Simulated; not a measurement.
Calculated with an electronic-structure code (gas phase, PBE0-D4/def2-TZVP geometries, no zero-point term in ΔE). CCSD(T)/CBS is the MP2 limit (def2-TZVPP, def2-QZVPP) plus CCSD(T) − MP2 in def2-TZVPP, frozen cores. Functionals use def2-TZVPP. B3LYP here is the variant with VWN-RPA as its local correlation; programs differ in this. HSE06 is defined as in plane-wave codes. Each species was taken in one conformer, which may not be the lowest.

Consider the redistribution: `[SiH3][CH2][AlH][Cl]` + `CO[SiH](Cl)Cl` → `C[O][AlH][Cl]` + `[SiH3]C[SiH](Cl)Cl`.

```csv
level,ΔE (kcal/mol),difference from CCSD(T)/CBS
BLYP-D4,-6.9,-0.6
B97M-V,-5.8,0.5
B3LYP-D4,-6.7,-0.4
r2SCAN0-D4,-6.1,0.2
HSE06-D4,-6.2,0.1
BHLYP-D4,-6.4,-0.1
ωB97M-V,-6.2,0.1
PBE,-6.3,0.0
revPBE,-6.2,0.1
r2SCAN0,-6.1,0.2
HSE06,-6.0,0.3
MP2/def2-TZVPP,-6.8,-0.5
SCS-MP2/def2-TZVPP,-6.7,-0.4
SCS-MP2/def2-QZVPP,-6.6,-0.3
MP2/CBS(def2),-6.6,-0.3
CCSD/CBS(def2),-6.3,0.0
CCSD(T)/CBS,-6.3,0
```

Largest T1 diagnostic among the species: 0.011.

In def2-TZVPP, CCSD(T) changes the Hartree–Fock value by −1.0 kcal/mol (the triples alone add −0.0 kcal/mol) and MP2 changes it by −1.4 kcal/mol. Leaving LDA and LC-ωPBE aside and taking each functional with its dispersion term where it has one, the values spread over 1.1 kcal/mol, from BLYP-D4 to B97M-V.

CCSD(T)/CBS has its own doubt, a few kJ/mol and more with outer-core shells, so smaller differences from it don't rank the levels.

Wall-clock times of runs on species here (8 to 11 atoms): BLYP-D4/def2-TZVPP single point (4 runs), 1.7 to 5.5 s each; CCSD(T)/def2-TZVPP single point (4 runs), 38 s to 6.2 min each. They ran on 2 to 4 threads of Arm Neoverse V1 or Intel Xeon Platinum 8259CL (where recorded). Some hosts were shared, so the times are rough. The program was a development build.
